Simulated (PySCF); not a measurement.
Calculation: TPSSh-D3(BJ)/def2-TZVP // TPSS-D3(BJ)/def2-SVP (PySCF 2.14.0). Gas-phase values, no solvent. 

Reference species: [Cu(CO)(H)] (neutral, multiplicity 1).

```yaml
charge on the central atom (meta-Löwdin): 0.41 e
HOMO: -6.50 eV
HOMO–LUMO gap: 3.63 eV
LUMO: -2.87 eV
```

After one change: the charge on the central atom (meta-Löwdin) rises by 0.12 e; the HOMO rises by 0.47 eV; the HOMO–LUMO gap falls by 0.28 eV; the LUMO goes up by 0.19 eV.

Q: What was changed between the two runs? The new species is one of these.
A) [Cu(C2H4)(CH3)]
B) [Cu(CO)(OH)]
C) [Cu(NH3)(H)]
D) [Cu(CO)(CH3)]

A: D, [Cu(CO)(CH3)]
